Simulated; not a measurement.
Reactions of `C=CN[CH2][GaH2]`.

Computed with an electronic-structure code on PBE0-D4/def2-TZVP structures; ΔE is electronic, products minus reactants. CCSD(T)/CBS adds triple-zeta CCSD(T) − MP2 to the extrapolated MP2 energy (def2 sets, frozen cores). This one scheme is used for every species. Functionals use def2-TZVPP. For Ga outer-core shells are correlated without core-valence functions, which leaves a few kJ/mol of doubt a bond. Scalar relativity is left out up to krypton. One conformer a species, not always the lowest. Close contacts that the SMILES don't draw, and that count in the energies: Ga···O 2.21 Å in `OB[NH][GaH2]`.

```csv
reaction,ωB97X-V (kJ/mol),CCSD(T)/CBS(def2) (kJ/mol)
`C=CN[CH2][GaH2]` + `NBO` → `OB[NH][GaH2]` + `C=CNC`,-19,-17
`C=CN[CH2][GaH2]` + H–F → `[F][GaH2]` + `C=CNC`,-88,-69
`C=CN[CH2][GaH2]` + `BCl` → `Cl[BH][GaH2]` + `C=CNC`,35,39
`C=CN[CH2][GaH2]` + H₂S → `[SH][GaH2]` + `C=CNC`,-84,-80
```

Largest T1 diagnostic: 0.015, for `C=CN[CH2][GaH2]`.

Wall-clock times of runs on species here: PBE0-D4/def2-TZVP vibrational analysis (9 runs), 1.2 s to 2.4 min each. They ran on 2 threads of Arm Neoverse V1 or Arm Neoverse V2 (where recorded). Some shared hosts; development build.
